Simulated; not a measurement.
A made-up structure of C2H2SSi, singlet:

```xyz
6
angstrom
C -0.5707 1.1065 -0.2180
Si -0.8395 -0.2549 1.2013
C 0.6336 -1.4321 0.4065
S 1.8081 -2.5981 -0.0432
H 0.2278 1.0658 -1.1316
H -1.2593 2.1128 -0.2151
```

It is relaxed with PBE-D4/def2-SVP and then PBE0-D4/def2-TZVP. Atoms count as bonded within 1.22 times the sum of their covalent radii (H–H: 0.88 Å). The end point is not checked to be a true minimum.

Does its bonding change? (Judge from chemistry; the calculation decides.)

Computed: No: no bond forms or breaks.

Where it ends: The first stage lowers the energy by 1.44 eV in 9 steps. It ends as C₂H₂SSi (C=[Si]=C=S):
```csv
atom,x (Å),y (Å),z (Å)
C1,-0.5089,0.9879,-0.1942
Si2,-0.7488,-0.2268,1.0741
C3,0.5649,-1.2787,0.3630
S4,1.6129,-2.3198,-0.0407
H5,0.2033,0.9504,-1.0106
H6,-1.1233,1.8868,-0.1916
```

For scale, one of the runs: PBE0-D4/def2-TZVP relaxation, 148 basis functions, launched by `dft run in.yaml --threads 2 --pin off --events-out ev --progress --plain --max-ram 4352MiB`. The run took about 35 s on 2 CPU threads of an Arm Neoverse V1 (shared host).
